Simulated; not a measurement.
Values are calculated unless marked as measured or tabulated.
Rn3+, 83 electrons, occupied as [Hg] 6p3. Code: a radial shooting solver on a logarithmic mesh with Libxc functionals. Model: Dirac Kohn-Sham, BLYP, spin-unpolarised, spherical densities, finite nucleus; open shells fill j = l - 1/2 first; Fermi nuclear charge, rms radius 5.6915 fm.

Spin-orbit splittings of the eigenvalues, e(l+1/2) - e(l-1/2), with zeta = 2 splitting/(2l+1) and mean radii in bohr:

shell,occ.,splitting (eV),zeta (eV),<r> j=l-1/2,<r> j=l+1/2
2p,6,2751,1834,0.05102,0.06045
3p,6,622.2,414.8,0.1532,0.1703
3d,10,130.3,52.12,0.1475,0.1526
4p,6,156.4,104.3,0.3563,0.3915
4d,10,29.15,11.66,0.3924,0.4034
4f,14,7.044,2.013,0.4044,0.4101
5p,6,32.80,21.87,0.8109,0.8948
5d,10,4.462,1.785,1.053,1.086
6p,3,4.755,3.170,2.024,2.243

Time and hardware: the calculation behind this took 0.19 s of wall time on one thread (processor not recorded).
